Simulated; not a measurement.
Consider the formal exchange of groups at a B–C bond: `C=CB(C)Cl` + CH₄ → `CB(C)Cl` + ethylene.

Isolated molecules relaxed with PBE0-D4/def2-TZVP; ΔE leaves out vibrations. CCSD(T)/CBS adds triple-zeta CCSD(T) − MP2 to the extrapolated MP2 energy (def2 sets, frozen cores). This one scheme is used for every species. Each species was taken in one conformer, which may not be the lowest.

```csv
species,CCSD(T)/CBS(def2) energy (Eh)
`C=CB(C)Cl`,-602.37873
CH₄,-40.46206
`CB(C)Cl`,-564.35192
`C=C`,-78.48111
```

Question: Work out ΔE.

Answer: ΔE = (-564.35192) + (-78.48111) − (-602.37873) − (-40.46206) = 0.00776 Eh = +4.9 kcal/mol.

Largest T1 diagnostic among the species: 0.011.

At CCSD(T), def2-SVP lies +0.7 kcal/mol from the extrapolated value and def2-TZVPP +0.1 kcal/mol. Leaving LDA and LC-ωPBE aside and taking each functional with its dispersion term where it has one, the values, not all of them listed here, spread over 1.4 kcal/mol, from ωB97X-V to BLYP-D4. In def2-TZVPP, CCSD(T) changes the Hartree–Fock value by +1.0 kcal/mol (the triples alone add +0.5 kcal/mol) and MP2 changes it by +1.7 kcal/mol.

Wall times of runs on species here (5 to 11 atoms): BLYP-D4/def2-TZVPP single point (4 runs), 0.25 to 2.2 s each; PBE0-D4/def2-TZVP vibrational analysis (4 runs), 1.7 s to 2 min each. They ran on 2 to 4 threads of various AMD EPYC and Arm Neoverse processors (where recorded). Some hosts were shared, and the program was a development build.
